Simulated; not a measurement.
Values are calculated unless marked as measured or tabulated.
Species: Lv. Configuration: [Rn] 5f14 6d10 7s1.5 7p4 7d0.5 (fractional occupations, a model configuration). Level of theory: Dirac Kohn-Sham, PBE, spin-unpolarised, spherical densities, point nucleus; open shells fill j = l - 1/2 first (a radial shooting solver on a logarithmic mesh with Libxc functionals).

Radial electron density D(r) = 4 pi r^2 rho(r):

| r (bohr) | D(r) (e/bohr) |
|---|---|
| 0.0005208 | 57.27 |
| 0.0007464 | 79.53 |
| 0.001078 | 108.6 |
| 0.001558 | 143.2 |
| 0.002233 | 178.8 |
| 0.003227 | 209.5 |
| 0.004662 | 223.4 |
| 0.006683 | 213.7 |
| 0.009656 | 189.2 |
| 0.01395 | 181.6 |
| 0.02 | 211.3 |
| 0.02889 | 236.8 |
| 0.04174 | 208.4 |
| 0.05983 | 207.6 |
| 0.08645 | 242.6 |
| 0.1249 | 183.7 |
| 0.179 | 186.9 |
| 0.2587 | 149.3 |
| 0.3737 | 81.55 |
| 0.5357 | 77.16 |
| 0.774 | 41.24 |
| 1.109 | 22.11 |
| 1.603 | 10.60 |
| 2.316 | 3.946 |
| 3.319 | 1.218 |
| 4.796 | 0.2671 |
| 6.929 | 0.05280 |
| 9.932 | 0.03767 |
| 14.35 | 0.03192 |
| 20.73 | 0.008438 |
| 29.72 | 0.0005736 |

D(r) has 6 maxima, at r = 0.00481, 0.0287, 0.0844, 0.199, 0.456, 11.3 bohr, and minima at 0.0126, 0.0506, 0.145, 0.389, 8.88 bohr, inside which lie 2.32, 10.44, 30.33, 63.85, 115.65 electrons.

The calculation behind this took 0.28 s on one thread (processor not recorded).
